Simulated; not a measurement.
`C[CH2][In]([F])[F]` + H₂Se → `[F][In]([F])[SeH]` + `CC` at 500 K and 1 bar (ligand exchange at the In–C bond).

Gas-phase electronic energies from the program, PBE0-D4/def2-TZVP geometries. CBS: MP2 limit from def2 TZ/QZ plus the TZ coupled-cluster correction, frozen cores. This one scheme is used for every species. def2 core potentials past Kr. For In, Se outer-core shells are correlated without core-valence functions, which leaves a few kJ/mol of doubt a bond. Scalar relativity is left out up to krypton. Each species was taken in one conformer, which may not be the lowest.

```csv
species,CCSD(T)/CBS energy (Eh),H − E (kJ/mol),S (J/(mol·K))
`C[CH2][In]([F])[F]`,-468.57870,226.8,448.3
H₂Se,-2401.89790,53.1,237.8
`[F][In]([F])[SeH]`,-2790.80080,68.0,405.1
`CC`,-79.71954,220.5,259.9
```

H − E and S are ideal-gas, rigid-rotor, harmonic terms from PBE0-D4/def2-TZVP, for one conformer and one mirror image of each species. 1 Eh = 2625.50 kJ/mol, R = 8.31446 J/(mol·K).

By hand: ΔE, ΔH, ΔS and ΔG.

ΔE = (-2790.80080) + (-79.71954) − (-468.57870) − (-2401.89790) = -0.04374 Eh = -114.8 kJ/mol. Δ(H − E) = 68.0 + 220.5 − 226.8 − 53.1 = 8.6, so ΔH = -106.2 kJ/mol. ΔS = 405.1 + 259.9 − 448.3 − 237.8 = -21.1 J/(mol·K). ΔG = -106.2 − 500 × (-21.1)/1000 = -95.7 kJ/mol.

By hand: the equilibrium constant, and the temperature at which ΔG would vanish if ΔH and ΔS stayed fixed.

log₁₀ K = −ΔG/(RT ln 10) = 10.0. ΔG = 0 at ΔH/ΔS = 5033 K, far beyond where these terms or the molecules hold.

ΔH outweighs TΔS. A doubt of 5 kJ/mol in ΔE shifts log₁₀ K by 0.5 here. Other conformers and mirror images would add mixing entropy, several J/(mol·K) or more a flexible species. Modes under 60 cm⁻¹, often nearly free rotors, make the harmonic entropy too high. These are equilibria of isolated gas molecules and say nothing of rates. Largest T1 diagnostic: 0.015 (customary marks: 0.02 for closed shells, 0.045 for open ones).

Wall times of runs on species here (3 to 10 atoms): PBE0-D4/def2-TZVP relaxation (4 runs), 2.7 to 65 s each; PBE0-D4/def2-TZVP vibrational analysis (4 runs), 4.5 s to 2.6 min each. They ran on 2 to 4 threads of AMD EPYC 7R13 or Arm Neoverse V1 (where recorded). Some hosts were shared, and the program was a development build.
